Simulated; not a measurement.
Task: Coherent X-ray form factor from a spherical all-electron density. All-electron calculation, Dirac Kohn-Sham, LB94 model potential, spin-unpolarised, spherical densities, finite nucleus; Fermi nuclear charge, rms radius of each element as measured or else 0.836 A^(1/3) + 0.57 fm. Program: a radial shooting solver on a logarithmic mesh with Libxc functionals.

sin(theta)/lambda (1/angstrom)  f0 (electrons)
0.05                                    61.904
0.1                                     61.618
0.15                                    61.146
0.2                                     60.495
0.25                                    59.675
0.3                                     58.697
0.4                                     56.327
0.5                                     53.509
0.6                                     50.380
0.8                                     43.718
1                                       37.243
1.25                                    30.247
1.5                                     24.826
2                                       18.132

The species is in the configuration that NIST lists as its ground one. Which atom or ion scatters so?

Result: The plutonium ion Pu32+, [Kr] 4d10 4f14 5s2. Extrapolating in s^2 from the first two rows gives f0(0) = 62.0, near the electron count 62; among species with that count, the fall with angle is slower the higher Z, and the table is that of Z = 94.

Run time: the run behind this needed 0.14 s (wall time) on one thread (processor not recorded).
